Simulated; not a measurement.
Starting geometry of a relaxation: Ga(Me)(NH2) (intended: SMILES [CH3][Ga][NH2]), torsions set: C2-Ga1-N6-H7 = 0 deg, N6-Ga1-C2-H3 = 120 deg.

```xyz
8

Ga     0.4960     0.3126     1.0883
C     -0.2386     1.2646    -0.7203
H     -1.1147     1.8693    -0.4906
H     -0.5082     0.4581    -1.3993
H      0.5313     1.8895    -1.1681
N      0.4761    -1.5801     0.9350
H      0.1432    -2.0003     0.0691
H      0.2149    -2.2137     1.6858
```
Charge 0, spin multiplicity 2.

Level of theory: PBE/def2-TZVP, unrestricted as run.

After 11 energy evaluations the energy has fallen by 4.32 kcal/mol and the intended bonds are there. The end point (C1): minimum. The set torsions now read -10, 115°.

Final geometry:
```xyz
8

Ga     0.3785     0.2823     0.9572
C     -0.2077     1.2546    -0.7113
H     -1.1210     1.8261    -0.4993
H     -0.4046     0.5159    -1.5016
H      0.5763     1.9497    -1.0370
N      0.3331    -1.5691     0.9140
H     -0.0981    -2.1041     0.1626
H      0.5433    -2.1554     1.7153
```

At the end point <S²> = 0.75. Bonds are judged by distance (1.2 times the sum of covalent radii, 1.32 for bridging hydrogen, 1.5 where pieces are held stiffly; atoms across a flat four-ring of two O, N, S or halogen bridges, and doubly bridged s-block atoms, are not joined).
